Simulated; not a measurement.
Reactions of C2H4AlN, SMILES `[CH3][AlH][C]#N`.

Isolated molecules relaxed with PBE0-D4/def2-TZVP; ΔE leaves out vibrations. CCSD(T)/CBS is the MP2 limit (def2-TZVPP, def2-QZVPP) plus CCSD(T) − MP2 in def2-TZVPP, frozen cores. Small cases extrapolate CCSD(T) itself. Functionals use def2-TZVPP. B3LYP here is the variant with VWN-RPA as its local correlation; programs differ in this. No spin–orbit coupling; open shells (•) take unrestricted orbitals. Spin–orbit coupling would lower the free atoms: a little for Al, C. def2 core potentials past Kr. Bonds to Ga, Ta are less sure, by a few kJ/mol each and by 10 to 20 or more in all where they break to atoms, as the def2 sets lack core-valence functions. Scalar relativity is left out up to krypton. One conformer a species, not always the lowest. Close contacts that the SMILES don't draw, and that count in the energies: S···Al 2.56 Å in `[CH3][AlH][O]CS`.

```csv
reaction,B2PLYP (kJ/mol),r2SCAN-D4 (kJ/mol),B3LYP-D4 (kJ/mol),MP2/CBS(def2) (kJ/mol)
`[CH3][AlH][C]#N` → `N=[C]1[CH2][AlH]1`,281,249,265,284
`[CH3][AlH][C]#N` + `OC(F)[SiH3]` → `N#COC(F)[SiH3]` + `[CH3][AlH2]`,172,165,165,186
`[CH3][AlH][C]#N` + `C[SiH3]` → `[CH3][AlH][SiH2]C` + `C#N`,89,80,83,90
`[CH3][AlH][C]#N` + `[CH3][GaH][Cl]` → `[CH3][Ga]([Cl])[C]#N` + `[CH3][AlH2]`,36,39,37,35
`[CH3][AlH][C]#N` → `C#[C][AlH][NH2]`,37,34,35,28
`[CH3][AlH][C]#N` → Al• + 2 C• + 4 H• + N•,3063,3075,3084,3146
`[CH3][AlH][C]#N` → `N#C[CH2][AlH2]`,81,74,76,83
`[CH3][AlH][C]#N` + `[NH]=[Ta]([NH2])([NH2])[NH2]` → `C[N]=[Ta]([NH2])([NH2])[NH2]` + `N#[C][AlH2]`,64,71,64,66
`[CH3][AlH][C]#N` + HCl → `N#[C][AlH][Cl]` + CH₄,-165,-165,-163,-168
`[CH3][AlH][C]#N` + `OCS` → `[CH3][AlH][O]CS` + `C#N`,-85,-99,-91,-91
```

Give the CCSD(T)/CBS values in the same order. (An estimate is asked.)

The calculation gave: 277, 181, 82, 35, 31, 3078, 84, 69, -165, -89 kJ/mol.

Largest T1 diagnostic: 0.018, for `[NH]=[Ta]([NH2])([NH2])[NH2]`.

Extrapolated directly: `[CH3][AlH][C]#N` → Al• + 2 C• + 4 H• + N•; `[CH3][AlH][C]#N` + HCl → `N#[C][AlH][Cl]` + CH₄.

Wall times of runs on species here (2 to 15 atoms): PBE0-D4/def2-TZVPP single point (20 runs), 0.2 to 12 s each on 2 to 4 threads, plus one NVIDIA H100 GPU for 2 of the runs; PBE0-D4/def2-TZVP vibrational analysis (18 runs), 1.5 s to 3.3 min each on 2 to 4 threads, plus one NVIDIA H100 GPU for one of the runs. They ran on various AMD EPYC, Arm Neoverse and Intel Xeon processors (where recorded). Some hosts and some GPUs were shared, so the times are rough. The program was a development build.
